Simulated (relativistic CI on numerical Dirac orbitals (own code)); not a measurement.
Inner-shell lines of Au⁴⁷⁺

These numbers are calculated, not measured: Dirac-Coulomb-Breit CI, KLI orbitals optimised for each configuration, model QED, unscaled Slater integrals (own radial code, finite nucleus).

CI space (outside the closed core [Ne] 3s2 3d10): 3p⁶4s²4p², 3p⁵4s²4p²4d, 3p⁵4s²4p²5s, 3p⁵4s²4p²5d, 3p⁵4s4p³5s, 3p⁶4s4p³. Levels of other configurations are missing.

The table holds the strongest lines. The upper levels have an inner-shell vacancy. Auger decay, open to those above the ionisation limit, is not computed, and radiative decays to configurations outside the model are missing too. Absolute energies can be off by a few tenths of a per cent, so close lines can change order. LS names give the leading component, which can be well under half, for lower levels too. Brackets number the levels in order of energy.

| λ (Å) | Upper | Lower | A (s⁻¹) | gA (s⁻¹) |
| --- | --- | --- | --- | --- |
| 4.5102 | 3p⁵4s²4p²4d ³F°3 [53] | 3p⁶4s²4p² ¹D2 [3] | 3.60e+13 | 2.52e+14 |
| 4.50857 | 3p⁵4s²4p²4d ³P°2 [50] | 3p⁶4s²4p² ³P1 [2] | 5.23e+13 | 2.61e+14 |
| 4.50303 | 3p⁵4s²4p²4d ¹D°2 [58] | 3p⁶4s²4p² ¹D2 [3] | 3.11e+13 | 1.56e+14 |
| 4.50202 | 3p⁵4s²4p²4d ³D°3 [102] | 3p⁶4s²4p² ³P2 [6] | 1.34e+14 | 9.35e+14 |
| 4.49931 | 3p⁵4s²4p²4d ³S°1 [54] | 3p⁶4s²4p² ³P1 [2] | 7.52e+13 | 2.26e+14 |
| 4.49766 | 3p⁵4s²4p²4d ³D°1 [22] | 3p⁶4s²4p² ³P0 [1] | 1.39e+14 | 4.16e+14 |
| 4.49742 | 3p⁵4s²4p²4d ¹F°3 [62] | 3p⁶4s²4p² ¹D2 [3] | 9.15e+13 | 6.41e+14 |
| 4.49645 | 3p⁵4s²4p²4d ¹P°1 [108] | 3p⁶4s²4p² ¹S0 [7] | 9.71e+13 | 2.91e+14 |
| 4.49582 | 3p⁵4s²4p²4d ³D°2 [57] | 3p⁶4s²4p² ³P1 [2] | 6.96e+13 | 3.48e+14 |
| 4.48716 | 3p⁵4s²4p²4d ³P°2 [105] | 3p⁶4s²4p² ³P2 [6] | 7.42e+13 | 3.71e+14 |
| 4.48531 | 3p⁵4s²4p²4d ¹D°2 [66] | 3p⁶4s²4p² ¹D2 [3] | 9.01e+13 | 4.51e+14 |
| 4.4806 | 3p⁵4s²4p²4d ³P°1 [71] | 3p⁶4s²4p² ¹D2 [3] | 5.57e+13 | 1.67e+14 |
| 4.46787 | 3p⁵4s²4p²4d ¹P°1 [111] | 3p⁶4s²4p² ³P2 [6] | 4.61e+13 | 1.38e+14 |
| 3.93996 | 3p⁵4s²4p²4d ³P°1 [126] | 3p⁶4s²4p² ³P1 [2] | 5.73e+13 | 1.72e+14 |
| 3.93906 | 3p⁵4s²4p²4d ¹F°3 [129] | 3p⁶4s²4p² ¹D2 [3] | 5.85e+13 | 4.10e+14 |
| 3.93757 | 3p⁵4s²4p²4d ³D°1 [119] | 3p⁶4s²4p² ³P0 [1] | 6.37e+13 | 1.91e+14 |
| 3.93708 | 3p⁵4s²4p²4d ³D°2 [127] | 3p⁶4s²4p² ³P1 [2] | 3.60e+13 | 1.80e+14 |
| 3.93073 | 3p⁵4s²4p²4d ³P°2 [156] | 3p⁶4s²4p² ³P2 [6] | 5.53e+13 | 2.76e+14 |
| 3.93017 | 3p⁵4s²4p²4d ³D°1 [157] | 3p⁶4s²4p² ³P2 [6] | 4.85e+13 | 1.46e+14 |
| 3.92685 | 3p⁵4s²4p²4d ³P°2 [130] | 3p⁶4s²4p² ¹D2 [3] | 3.38e+13 | 1.69e+14 |
| 3.92506 | 3p⁵4s²4p²4d ³P°1 [131] | 3p⁶4s²4p² ¹D2 [3] | 6.02e+13 | 1.80e+14 |
| 3.9249 | 3p⁵4s²4p²4d ³D°3 [159] | 3p⁶4s²4p² ³P2 [6] | 5.79e+13 | 4.05e+14 |
| 3.39484 | 3p⁵4s²4p²5d ³D°1 [196] | 3p⁶4s²4p² ³P0 [1] | 7.60e+13 | 2.28e+14 |
| 3.39339 | 3p⁵4s²4p²5d ³D°3 [259] | 3p⁶4s²4p² ¹D2 [3] | 3.33e+13 | 2.33e+14 |
| 3.39307 | 3p⁵4s²4p²5d ³D°1 [249] | 3p⁶4s²4p² ³P1 [2] | 6.39e+13 | 1.92e+14 |
| 3.39296 | 3p⁵4s²4p²5d ¹D°2 [260] | 3p⁶4s²4p² ¹D2 [3] | 6.87e+13 | 3.44e+14 |
| 3.39252 | 3p⁵4s²4p²5d ³D°2 [250] | 3p⁶4s²4p² ³P1 [2] | 4.85e+13 | 2.42e+14 |
| 3.3919 | 3p⁵4s²4p²5d ¹P°1 [263] | 3p⁶4s²4p² ¹D2 [3] | 6.71e+13 | 2.01e+14 |
| 3.39072 | 3p⁵4s²4p²5d ³D°3 [335] | 3p⁶4s²4p² ³P2 [6] | 4.93e+13 | 3.45e+14 |
| 3.38936 | 3p⁵4s²4p²5d ³P°2 [339] | 3p⁶4s²4p² ³P2 [6] | 3.30e+13 | 1.65e+14 |
| 3.37369 | 3p⁵4s²4p²5d ³D°3 [352] | 3p⁶4s²4p² ³P2 [6] | 2.06e+13 | 1.44e+14 |
| 3.05154 | 3p⁵4s²4p²5d ³G°3 [403] | 3p⁶4s²4p² ¹D2 [3] | 2.08e+13 | 1.45e+14 |
| 3.04969 | 3p⁵4s²4p²5d ³D°2 [400] | 3p⁶4s²4p² ³P1 [2] | 2.94e+13 | 1.47e+14 |
| 3.04807 | 3p⁵4s²4p²5d ³P°2 [452] | 3p⁶4s²4p² ³P2 [6] | 3.55e+13 | 1.78e+14 |
| 3.0477 | 3p⁵4s²4p²5d ³D°3 [454] | 3p⁶4s²4p² ³P2 [6] | 3.17e+13 | 2.22e+14 |

Cost: the run behind this needed 1.1 s (wall time) on one thread (processor not recorded).
